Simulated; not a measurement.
Someone proposes this structure and relaxes it. SiCl(OH)3, start shape: trigonal monopyramidal, Cl at the apex.

```xyz
8

Si     0.0000     0.0000    -0.1678
Cl     0.0000     0.0000     2.0537
O      1.8460     0.0000    -0.1678
H      2.2560     0.0000     0.7113
O     -0.9230     1.5987    -0.1678
H     -1.1280     1.9537    -1.0469
O     -0.9230    -1.5987    -0.1678
H     -1.1280    -1.9537    -1.0469
```
Charge 0, spin multiplicity 1.

What does the optimisation end at, by PBE0-D3(BJ)/def2-TZVP, restricted?

After 21 energy evaluations the energy has fallen by 82.5 kcal/mol and the intended bonds are there, in a shape that is tetrahedral. The end point (Cs): first-order saddle, 101i cm⁻¹. The lowest imaginary mode moves mainly H6, H8. The symmetry of the start probably held the run here.
Displaced along the imaginary mode, the structure relaxes by a further 1.10 kcal/mol and now the bonds are those of the previous point, in a shape that is tetrahedral (now against before: another conformation, H–O–Si–O torsions 66/174° against 52/121/122/175°). The end point (C3): minimum.

Final distances Si1–Cl2 2.059 Å, Si1–O3 1.620 Å, Si1–O5 1.620 Å, Si1–O7 1.620 Å; angles at Si1 109, 109, 109, 110, 110, 110°.

Bonds are judged by distance (1.2 times the sum of covalent radii, 1.32 for bridging hydrogen, 1.5 where pieces are held stiffly; atoms across a flat four-ring of two O, N, S or halogen bridges, and doubly bridged s-block atoms, are not joined).
